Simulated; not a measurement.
Trial structure: [H6NSi2]+ (intended: bonds 1 H–N, 5 H–Si, 2 N–Si), flat 2D drawing taken as the geometry; pre-relaxed with PBE/def2-TZVP. The geometry shown is the pre-relaxed one.

```xyz
9

Si    -1.7213    -0.1367     0.0000
N     -0.2548     0.6534     0.0000
Si     1.4749    -0.1678     0.0000
H     -2.9860     0.6360     0.0000
H     -1.7281    -1.6146     0.0000
H     -0.2737     1.6827     0.0000
H      2.8316    -0.8478     0.0000
H      1.9831     1.2539     0.0000
H      0.6742    -1.4592     0.0000
```
Charge +1, spin multiplicity 1.

### Question
Describe the outcome of relaxing it with frozen-core MP2/def2-TZVP, restricted.

### Answer
After 7 energy evaluations the energy has fallen by 0.61 kcal/mol and the intended bonds are there. The end point (Cs): first-order saddle, 1101i cm⁻¹. The lowest imaginary mode moves mainly H7, H8, H9. The symmetry of the start probably held the run here.
Pushed off the saddle, the structure relaxes by a further 66.2 kcal/mol and now the bonds are those of the previous point (now against before: N–Si 1.64/1.82 against 1.66/1.90 Å; sorted bond angles differing by up to 59°). The end point (Cs): minimum.

Final geometry:
```xyz
9

Si    -1.6878    -0.1184     0.0353
N     -0.2051     0.5655     0.2144
Si     1.4302    -0.1590    -0.1458
H     -2.8830     0.6442     0.3870
H     -1.7529    -1.4834    -0.4764
H     -0.1888     1.5210     0.5740
H      2.1629    -0.1614     1.1242
H      2.0375     0.6953    -1.1709
H      1.0868    -1.5038    -0.6293
```

Bonds are judged by distance (1.2 times the sum of covalent radii, 1.32 for bridging hydrogen, 1.5 where pieces are held stiffly; atoms across a flat four-ring of two O, N, S or halogen bridges, and doubly bridged s-block atoms, are not joined).
